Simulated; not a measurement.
Match the barriers

Saddle point of CH5NOSi, closed shell (CH₅NOSi ([NH2][C]([O])[SiH3]) → CH₅NOSi ([NH][C]([OH])[SiH3]); bonds formed: H1–O5; bonds broken: H1–N2), PBE0-D4/def2-TZVP structure:

```xyz
9
angstrom
H -0.9196 0.5132 -1.9141
N -0.2183 -0.5402 -1.5317
C -0.2925 0.2347 -0.4889
Si 0.4081 0.0255 1.2619
O -0.9713 1.2703 -0.8333
H 0.2536 -1.4323 -1.5714
H 1.3451 1.1440 1.5162
H -0.7238 0.0591 2.2163
H 1.1186 -1.2743 1.3451
```

Program: an electronic-structure code. Basis: def2-TZVPP, with def2-QZVPP for the basis limit. Cores are frozen in the correlated methods. B3LYP uses VWN-RPA correlation. Extrapolation: Hartree–Fock as exp(−7.88 √X), correlation as X^−2.97. Four methods, as single points on the PBE0-D4 structures, gave these electronic barriers from the start structure: 1.713, 1.942, 2.145, 2.496 eV.

The methods were, in alphabetical order, B3LYP-D4, BHLYP-D4, HF, PBE-D4. Which gave which? (Judge from chemistry; the calculation decides.)

By the calculation: PBE-D4 1.713; B3LYP-D4 1.942; BHLYP-D4 2.145; HF 2.496 eV. For comparison, CCSD(T) at an estimated basis limit (MP2 extrapolated from triple and quadruple zeta, plus CCSD(T) − MP2 in triple zeta) gives 1.873 eV.

The T1 diagnostic stays at or below 0.020.

Labels in which every atom is bracketed show which atoms are joined, not bond orders.

For scale, one of the runs: CCSD(T)/def2-TZVPP, 205 basis functions, launched by `dft run in.yaml --threads 4 --pin off --events-out ev --progress --plain --max-ram 9574MiB`. The run took 38 s on 4 CPU threads of an Arm Neoverse V2 (shared host), with 2.7 GiB of host memory at its peak.
